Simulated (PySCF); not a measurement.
**Bonding in `CO/C(F)=C(\C)F`**

Compound: C4H6F2O.
Atom-mapped SMILES: `[CH3:1][O:2]/[C:3]([F:4])=[C:5](\[CH3:6])[F:7]` (hydrogens: H8, H9, H10 on C1; H11, H12, H13 on C6)

Geometry (GFN2-xTB, Å), atoms numbered from 1 in this order:
```xyz
13
C4H6F2O angstrom
C     -2.284   -0.077   -0.026
O     -0.900   -0.385    0.002
C     -0.095    0.383   -0.758
F     -0.724    1.187   -1.638
C      1.233    0.355   -0.666
C      2.029   -0.485    0.270
F      1.960    1.139   -1.503
H     -2.748   -0.774    0.669
H     -2.467    0.950    0.299
H     -2.700   -0.219   -1.026
H      2.678    0.147    0.875
H      1.356   -1.043    0.912
H      2.658   -1.177   -0.289
```

Bond orders from the PBE0/pcSseg-1 density (PySCF). Geometry: GFN2-xTB, one conformer, isolated molecule.

Problem. How far do the computed orders between heavy atoms stray from the drawn ones?

Solution. The largest departure is 0.289, at C3–C5 (drawn double, 1.711). Drawn single, order below 0.88: C1–O2 (0.874).

Problem. Give the Mayer order of every bond, beside its length.

Solution. 
```csv
bond,drawn as,length (Å),Mayer order
C1–O2,single,1.419,0.874
O2–C3,single,1.347,1.028
C3–F4,single,1.348,0.928
C3–C5,double,1.331,1.711
C5–C6,single,1.488,1.063
C5–F7,single,1.357,0.941
C1–H8,single,1.087,0.969
C1–H9,single,1.093,0.961
C1–H10,single,1.093,0.963
C6–H11,single,1.089,0.942
C6–H12,single,1.084,0.953
C6–H13,single,1.089,0.945
```

By pair of heavy elements: C–O: lowest C1–O2 (0.874, 1.419 Å), highest O2–C3 (1.028, 1.347 Å). C–F: all 2 within 0.02 of one another (0.928 to 0.941). C–C: lowest C5–C6 (1.063, 1.488 Å), highest C3–C5 (1.711, 1.331 Å).

Problem. Sum the orders of all bonds at each heavy atom with more than one neighbour and set the sums beside the valence in the SMILES.

Solution. C1 3.767 (drawn 4), O2 1.902 (drawn 2), C3 3.667 (drawn 4), C5 3.715 (drawn 4), C6 3.903 (drawn 4). Orders between atoms that aren't bonded are not in these sums.

For a closed shell the Mayer order of atoms A and B is Σ (PS)μν (PS)νμ over the basis functions μ on A and ν on B, with P the density and S the overlap matrix.

Timing: a run of the PBE0/pcSseg-1 NMR shielding calculation behind this (13 atoms in its input) needed 11 s of wall time on one thread of Arm Neoverse V2, with a peak memory of 0.7 GiB. The host was shared with other jobs.
